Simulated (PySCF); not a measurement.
Constitutional and geometric isomers with formula C2H5NSi. All species are isolated molecules in the gas phase. One relaxed conformer stands for each flexible species; it need not be the lowest. Strings in code marks are SMILES.

The S1–T1 gap (TDA) from two functionals at the same geometries (B3LYP-D3(BJ)/def2-TZVP), both in PySCF: PBE-D3(BJ)/def2-TZVP and M06-2X/def2-TZVP. Excitations are Tamm–Dancoff values on a coarser integration grid. The basis has no diffuse functions, so Rydberg states are missing or too high.

| species | PBE-D3(BJ)/def2-TZVP (eV) | M06-2X/def2-TZVP (eV) |
|---|---|---|
| `C#CN[SiH3]` | 0.18 | 0.17 |
| `N(C=[SiH2])=C` (C–N–C–Si torsion 180°) | 1.19 | 2.03 |
| `[SiH](C)=C=N` | 1.11 | 1.24 |
| `C(#CN)[SiH3]` | 0.31 | 0.16 |
| `[SiH]1CNC=1` | 2.25 | 1.94 |
| `C=[SiH]N=C` (C–N–Si–C torsion 47°) | 0.90 | 0.88 |

Over these rows, drawn at random from the members with no instability flagged (it was tested for open shells, ions and some series alone), PBE minus M06-2X: mean -0.08 eV, from -0.84 eV to +0.31 eV.
